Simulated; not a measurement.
Reactions of Al$_{2}$F$_{2}$H$_{2}$S, SMILES `[F][Al]([F])[S][AlH2]`.

Isolated molecules relaxed with PBE0-D4/def2-TZVP; ΔE leaves out vibrations. CBS: MP2 limit from def2 TZ/QZ plus the TZ coupled-cluster correction, frozen cores. This one scheme is used for every species. DFT in def2-TZVPP. For Br outer-core shells are correlated without core-valence functions, which leaves a few kJ/mol of doubt a bond. Scalar relativity is left out up to krypton. One conformer a species, not always the lowest. Close contacts that the SMILES don't draw, and that count in the energies: Al···F 1.99 Å in `[F][Al]([F])[S][AlH2]`; F···Al 2.03 Å in `[F][Al]([F])[O]CC(F)(F)F`; H···Al 1.95 Å in `CB[NH][AlH2]`.

```tsv
reaction	MP2/CBS(def2) (kcal/mol)	r2SCAN-D4 (kcal/mol)	B2PLYP (kcal/mol)	ωB97X-V (kcal/mol)	CCSD(T)/CBS(def2) (kcal/mol)
`[F][Al]([F])[S][AlH2]` + H₂O → `[OH][Al]([F])[F]` + `[AlH2][SH]`	2.4	2.2	-1.5	1.1	1.9
`[F][Al]([F])[S][AlH2]` + `C[Si](O)(F)F` → `C[Si](F)(F)[O][AlH2]` + `[F][Al]([F])[SH]`	-3.4	-2.5	-6.4	-4.1	-4.1
`[F][Al]([F])[S][AlH2]` + `OCC(F)(F)F` → `[F][Al]([F])[O]CC(F)(F)F` + `[AlH2][SH]`	-0.3	-1.1	-2.3	-1.4	-1.3
`[F][Al]([F])[S][AlH2]` + HBr → `[F][Al]([F])[Br]` + `[AlH2][SH]`	-3.7	-2.5	-5.1	-3.5	-3.7
`[F][Al]([F])[S][AlH2]` + `CC(C)N` → `CC(C)[NH][Al]([F])[F]` + `[AlH2][SH]`	12.2	12.3	9.8	11.2	11.6
`[F][Al]([F])[S][AlH2]` + H₂O → `[OH][AlH2]` + `[F][Al]([F])[SH]`	2.9	2.6	-1.1	1.2	2.5
`[F][Al]([F])[S][AlH2]` + `N=C[SiH3]` → `[AlH2]/[N]=C\[SiH3]` + `[F][Al]([F])[SH]`	16.4	15.3	12.9	15.7	16.2
`[F][Al]([F])[S][AlH2]` + `[SiH3]N[SiH3]` → `[AlH2][N]([SiH3])[SiH3]` + `[F][Al]([F])[SH]`	10.1	11.0	8.9	10.0	9.6
`[F][Al]([F])[S][AlH2]` + `CBN` → `CB[NH][AlH2]` + `[F][Al]([F])[SH]`	17.6	17.3	16.5	17.3	17.0
`[F][Al]([F])[S][AlH2]` + CH₃SH → `C[S][Al]([F])[F]` + `[AlH2][SH]`	8.5	8.5	6.8	8.1	8.1
```

Largest T1 diagnostic: 0.015, for `[AlH2]/[N]=C\[SiH3]`.

Wall times of runs on species here (2 to 15 atoms): PBE0-D4/def2-TZVPP single point (22 runs), 0.2 to 13 s each on 2 to 4 threads, plus one NVIDIA H100 GPU for 2 of the runs; PBE0-D4/def2-TZVP vibrational analysis (19 runs), 0.8 s to 4.4 min each on 2 to 4 threads. They ran on various AMD EPYC, Arm Neoverse and Intel Xeon processors (where recorded). Some hosts and some GPUs were shared, and the program was a development build.
